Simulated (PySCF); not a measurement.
A mixed set of molecules.

All values: PBE0/pcSseg-1 (PySCF) at PBE0-D3(BJ)/def2-SVP geometries, gas phase, one conformer each. The calculation is non-relativistic, for gallium and germanium too.

Question: Rank by the lowest IAO charge on any atom, lowest value first.
A. `FCc1ccc[n+]([GaH3-])c1`
B. `FC[C@@H]1C[O][GeH2][O]1`
C. `[SiH3]S[SiH]1C[SiH2]C1`
D. `CCB(Cl)CC`

Answer: C (-0.848 e), B (-0.624 e), D (-0.403 e), A (-0.314 e).

Question: Rank by LUMO energy, highest first.
A. `[O]1[GeH2][O][C@@H](C1)CF`
B. `CCB(Cl)CC`
C. `[SiH3]S[SiH]1C[SiH2]C1`
D. `FCC1=C[N+]([GaH3-])=CC=C1`

Answer: A (0.00 eV), C (-0.32 eV), B (-0.67 eV), D (-2.18 eV).

Question: Rank by dipole moment, highest first.
A. `[F:1][CH2:2][c:3]1[cH:4][cH:5][cH:6][n+:7]([GaH3-:8])[cH:9]1` with F1–C2–C3–C4 86°
B. `[F:1][CH2:2][C@@H:3]1[CH2:4][O:5][GeH2:6][O:7]1` with F1–C2–C3–C4 -58°, C2–C3–C4–O5 -158°, C3–C4–O5–Ge6 31°, C4–O5–Ge6–O7 -14°, O5–Ge6–O7–C3 -9°
C. `[SiH3:1][S:2][SiH:3]1[CH2:4][SiH2:5][CH2:6]1` with Si1–S2–Si3–C4 54°, S2–Si3–C4–Si5 -113°, Si3–C4–Si5–C6 -6°, C4–Si5–C6–Si3 6°, S2–Si3–C6–Si5 113°

Answer: A (6.50 D), B (1.81 D), C (1.58 D).

All values together:

| SMILES | formula | μ (D) | HOMO (eV) | LUMO (eV) | lowest IAO charge (e) | highest IAO charge (e) | lowest Hirshfeld charge (e) | highest Hirshfeld charge (e) |
| --- | --- | --- | --- | --- | --- | --- | --- | --- |
| CCB(Cl)CC | C4H10BCl | 1.68 | -8.15 | -0.67 | -0.403 (C) | +0.261 (B) | -0.141 (C) | +0.199 (B) |
| FC[C@@H]1C[O][GeH2][O]1 | C3H7FGeO2 | 1.81 | -7.93 | 0.00 | -0.624 (O) | +1.048 (Ge) | -0.258 (O) | +0.503 (Ge) |
| FCc1ccc[n+]([GaH3-])c1 | C6H9FGaN | 6.50 | -7.33 | -2.18 | -0.314 (F) | +0.207 (Ga) | -0.171 (H) | +0.213 (Ga) |
| [SiH3]S[SiH]1C[SiH2]C1 | C2H10SSi3 | 1.58 | -7.34 | -0.32 | -0.848 (C) | +0.830 (Si) | -0.258 (C) | +0.333 (Si) |

Conformers: `CCB(Cl)CC`; `[F:1][CH2:2][C@@H:3]1[CH2:4][O:5][GeH2:6][O:7]1` with F1–C2–C3–C4 -58°, C2–C3–C4–O5 -158°, C3–C4–O5–Ge6 31°, C4–O5–Ge6–O7 -14°, O5–Ge6–O7–C3 -9°; `[F:1][CH2:2][c:3]1[cH:4][cH:5][cH:6][n+:7]([GaH3-:8])[cH:9]1` with F1–C2–C3–C4 86°; `[SiH3:1][S:2][SiH:3]1[CH2:4][SiH2:5][CH2:6]1` with Si1–S2–Si3–C4 54°, S2–Si3–C4–Si5 -113°, Si3–C4–Si5–C6 -6°, C4–Si5–C6–Si3 6°, S2–Si3–C6–Si5 113°.

Time and hardware: 4 timed runs behind this (PBE0/pcSseg-1 NMR shielding; inputs of 14 to 18 atoms) needed 24 s to 2.3 min of wall time each, on one thread of various Arm Neoverse and Intel Xeon processors. The hosts were shared, so the times are rough.
